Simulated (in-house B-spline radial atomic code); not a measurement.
Successive ionisation energies of plutonium; each step leads to the configuration of the next row (after the last: [Kr] 4d5). Dirac energy differences include first-order Breit, QED and recoil terms. NIST's values go from ground level to ground level; the uncertainty of those that are theory runs from under 0.1 % in few-electron ions to several per cent in heavy many-electron ones. Computed with a radial B-spline atomic code at the basis-set limit: Dirac-Hartree-Fock, average of the configuration, finite nuclei.

```
  ion  configuration  ionisation energy (eV)  tabulated value (eV)    tabulated kind  computed minus tabulated (eV)  highest orbital  largest mean radius (bohr)
Pu42+  [Kr] 4d10 4f6                  2002.4                  1990  tabulated theory                             12            4f7/2                     0.32463
Pu43+  [Kr] 4d10 4f5                       ?                     ?  tabulated theory                              ?                ?                           ?
Pu44+  [Kr] 4d10 4f4                  2153.4                  2150  tabulated theory                              3            4f7/2                     0.32148
Pu45+  [Kr] 4d10 4f3                  2230.4                  2230  tabulated theory                              0            4f7/2                      0.3199
Pu46+  [Kr] 4d10 4f2                  2308.5                  2310  tabulated theory                             -2            4f7/2                     0.31833
Pu47+  [Kr] 4d10 4f1                       ?                     ?  tabulated theory                              ?                ?                           ?
Pu48+      [Kr] 4d10                  2798.6                  2774  tabulated theory                             25            4d5/2                      0.3152
Pu49+       [Kr] 4d9                       ?                     ?  tabulated theory                              ?                ?                           ?
Pu50+       [Kr] 4d8                  2946.8                  2918  tabulated theory                             29            4d5/2                     0.31255
Pu51+       [Kr] 4d7                  3021.9                  2997  tabulated theory                             25            4d5/2                     0.31124
Pu52+       [Kr] 4d6                  3097.6                  3072  tabulated theory                             26            4d5/2                     0.30994
```

Q: Fill in the row of Pu43+.

A: ionisation energy (eV): 2077.4; tabulated value (eV): 2070; computed minus tabulated (eV): 7; highest orbital: 4f7/2; largest mean radius (bohr): 0.32305.

Q: Fill in the row of Pu47+.

A: ionisation energy (eV): 2387.5; tabulated value (eV): 2390; computed minus tabulated (eV): -2; highest orbital: 4f7/2; largest mean radius (bohr): 0.31676.

Q: Fill in the row of Pu49+.

A: ionisation energy (eV): 2872.4; tabulated value (eV): 2844; computed minus tabulated (eV): 28; highest orbital: 4d5/2; largest mean radius (bohr): 0.31387.

Where a p, d or f electron is removed, the computed value is a mean over both j, so part of the spin-orbit splitting enters the gap to the tabulated one, beside averaging over terms, missing correlation and the tabulated value's own uncertainty.

Run times: 12 timed runs behind this took 0.58 to 1.1 s of wall time each (median 0.77 s), on one thread (processor not recorded).
